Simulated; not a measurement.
Species: neutral mercury. Configuration: [Xe] 4f14 5d10 7s2 (not the ground configuration).

Method: scalar-relativistic Kohn-Sham, PBEsol, spin-polarised, spherical densities, finite nucleus; Fermi nuclear charge, rms radius 5.4648 fm; computed with a radial shooting solver on a logarithmic mesh with Libxc functionals.

Energy parts (eV):
total: -533667.83
kinetic: 598646.44
electron-nucleus: -1328556.12
Hartree: 206163.14
exchange-correlation: -9921.29

Orbitals (lengths in bohr, moments of r in powers of bohr; r(max) is where P^2 peaks; r(90%) holds 90 % of the orbital's charge):
| orbital | occ. | eigenvalue (eV) | <1/r> | r(max) | <r^2> | r(90%) |
|---|---|---|---|---|---|---|
| 1s | 2 | -83116.51 | 97.49 | 0.01023 | 0.0003811 | 0.0304 |
| 2s | 2 | -14740.45 | 22.88 | 0.05917 | 0.005800 | 0.109 |
| 2p | 6 | -12718.81 | 20.28 | 0.04907 | 0.004899 | 0.103 |
| 3s | 2 | -3505.228 | 8.481 | 0.1668 | 0.03737 | 0.265 |
| 3p | 6 | -2920.817 | 7.719 | 0.1664 | 0.03850 | 0.272 |
| 3d | 10 | -2304.314 | 7.259 | 0.1355 | 0.03188 | 0.256 |
| 4s | 2 | -777.8624 | 3.642 | 0.3758 | 0.1800 | 0.572 |
| 4p | 6 | -586.1519 | 3.284 | 0.3959 | 0.2058 | 0.617 |
| 4d | 10 | -358.3135 | 2.947 | 0.4028 | 0.2329 | 0.669 |
| 5s | 2 | -127.9196 | 1.505 | 0.8275 | 0.9123 | 1.29 |
| 4f | 14 | -105.6757 | 2.534 | 0.3663 | 0.2811 | 0.772 |
| 5p | 6 | -76.3569 | 1.279 | 0.9282 | 1.221 | 1.51 |
| 5d | 10 | -19.4095 | 0.9067 | 1.161 | 2.454 | 2.22 |
| 7s | 2 | -2.4232 | 0.1892 | 5.963 | 47.44 | 9.27 |

The highest occupied level is 7s at -2.423 eV. The electron density at the nucleus is 2.497e+06 e/bohr^3 (large components only). Summed over all electrons, <r^2> = 137.1 bohr^2, which gives a Langevin (diamagnetic) susceptibility term of -109 x 10^-6 cm^3/mol.

Cost: the run behind this took 0.32 s (wall time) on one thread (processor not recorded).
